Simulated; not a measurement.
`CO[SiH](Cl)C#N` → `N#C[SiH2]Cl` + `C=O` at 500 K and 1 bar (β-hydride elimination).

Computed with an electronic-structure code on PBE0-D4/def2-TZVP structures; ΔE is electronic, products minus reactants. CCSD(T)/CBS is the MP2 limit (def2-TZVPP, def2-QZVPP) plus CCSD(T) − MP2 in def2-TZVPP, frozen cores. This one scheme is used for every species. Each species was taken in one conformer, which may not be the lowest.

```tsv
species	CCSD(T)/CBS energy (Eh)	H − E (kJ/mol)	S (J/(mol·K))
`CO[SiH](Cl)C#N`	-957.32533	213.1	442.2
`N#C[SiH2]Cl`	-842.84721	104.6	351.3
`C=O`	-114.39408	87.9	238.5
```

H − E and S are ideal-gas, rigid-rotor, harmonic terms from PBE0-D4/def2-TZVP, for one conformer and one mirror image of each species. 1 Eh = 2625.50 kJ/mol, R = 8.31446 J/(mol·K).

By hand: ΔE, ΔH, ΔS and ΔG.

ΔE = (-842.84721) + (-114.39408) − (-957.32533) = 0.08404 Eh = 220.6 kJ/mol. Δ(H − E) = 104.6 + 87.9 − 213.1 = -20.6, so ΔH = 200.0 kJ/mol. ΔS = 351.3 + 238.5 − 442.2 = 147.6 J/(mol·K). ΔG = 200.0 − 500 × (147.6)/1000 = 126.2 kJ/mol.

By hand: the equilibrium constant, and the temperature at which ΔG would vanish if ΔH and ΔS stayed fixed.

log₁₀ K = −ΔG/(RT ln 10) = -13.2. ΔG = 0 at ΔH/ΔS = 1355 K.

The number of gas molecules changes by +1, which sets the sign of ΔS. A doubt of 5 kJ/mol in ΔE shifts log₁₀ K by 0.5 here. Other conformers and mirror images would add mixing entropy, several J/(mol·K) or more a flexible species. These are equilibria of isolated gas molecules and say nothing of rates. Largest T1 diagnostic: 0.015 (customary marks: 0.02 for closed shells, 0.045 for open ones).

Wall-clock times of runs on species here (4 to 10 atoms): PBE0-D4/def2-TZVPP single point (3 runs), 0.35 to 3.9 s each; PBE0-D4/def2-TZVP relaxation (3 runs), 4.1 to 60 s each; MP2/def2-QZVPP single point (2 runs), 11 to 25 s each; PBE0-D4/def2-TZVP vibrational analysis (3 runs), 4 s to 3 min each. They ran on 2 to 4 threads of Arm Neoverse V1 (where recorded). Some hosts were shared, so the times are rough. The program was a development build.
